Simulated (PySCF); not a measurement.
Members of one family of related compounds. Method: PySCF 2.14.0, density-fitted response routines, TDDFT CAM-B3LYP/def2-SVPD, vertical, gas phase, core orbitals frozen in the response. Geometries: PBE0-D3(BJ)/def2-SVP; one conformer of each isolated species. Triplets are in the Tamm–Dancoff approximation. 'Strongest' means the level of largest summed f among the lowest 10 singlets; it needn't be the same kind of state in each.

Problem. Rank by computed lowest triplet energy, highest first.
A. `CCN([SiH3])[SiH3]`
B. `CCB(OC)OC`
C. `CCOC(F)F`
D. `CCC1=CC=CS1`
E. `CCOC(F)(F)F`
F. `CCC(C)=S`
G. `CCn1cccc1`
H. `C(SCC)(F)(F)F`

Solution. E (8.67 eV), C (8.19 eV), B (7.48 eV), A (5.84 eV), H (5.05 eV), G (4.29 eV), D (3.65 eV), F (2.09 eV).

```json
{"SMILES": "CCOC(F)(F)F", "T1 (eV)": "8.67", "gap (eV)": "12.01", "LUMO (eV)": "1.20", "S1 (eV)": "8.88", "HOMO (eV)": "-10.81", "f (strongest)": "0.07", "S1 mainly": "H→L (93%)"}
{"SMILES": "CCOC(F)F", "T1 (eV)": "8.19", "gap (eV)": "11.56", "LUMO (eV)": "1.24", "S1 (eV)": "8.41", "HOMO (eV)": "-10.32", "f (strongest)": "0.08", "S1 mainly": "H→L (91%)"}
{"SMILES": "CCB(OC)OC", "T1 (eV)": "7.48", "gap (eV)": "10.51", "LUMO (eV)": "0.93", "S1 (eV)": "7.62", "HOMO (eV)": "-9.58", "f (strongest)": "0.16", "S1 mainly": "H→L (89%)"}
{"SMILES": "CCN([SiH3])[SiH3]", "T1 (eV)": "5.84", "gap (eV)": "9.35", "LUMO (eV)": "1.02", "S1 (eV)": "6.11", "HOMO (eV)": "-8.33", "f (strongest)": "0.04", "S1 mainly": "H→L (80%)"}
{"SMILES": "CCSC(F)(F)F", "T1 (eV)": "5.05", "gap (eV)": "9.66", "LUMO (eV)": "0.78", "S1 (eV)": "5.60", "HOMO (eV)": "-8.88", "f (strongest)": "0.14", "S1 mainly": "H→L (77%)"}
{"SMILES": "CCn1cccc1", "T1 (eV)": "4.29", "gap (eV)": "8.60", "LUMO (eV)": "1.30", "S1 (eV)": "6.01", "HOMO (eV)": "-7.29", "f (strongest)": "0.11", "S1 mainly": "H→L (82%)"}
{"SMILES": "CCc1cccs1", "T1 (eV)": "3.65", "gap (eV)": "8.48", "LUMO (eV)": "0.66", "S1 (eV)": "5.58", "HOMO (eV)": "-7.82", "f (strongest)": "0.13", "S1 mainly": "H→L (94%)"}
{"SMILES": "CCC(C)=S", "T1 (eV)": "2.09", "gap (eV)": "6.79", "LUMO (eV)": "-0.84", "S1 (eV)": "2.55", "HOMO (eV)": "-7.63", "f (strongest)": "0.29", "S1 mainly": "H→L (99%)"}
```

H and L stand for HOMO and LUMO.

Timing: 8 timed runs behind this (TDDFT CAM-B3LYP/def2-SVPD; inputs of 12 to 18 atoms) took 54 s to 9.1 min of wall time each (median 74 s), on one thread of Intel Xeon Platinum 8488C (where recorded). Some hosts were shared with other jobs, which can slow a run.
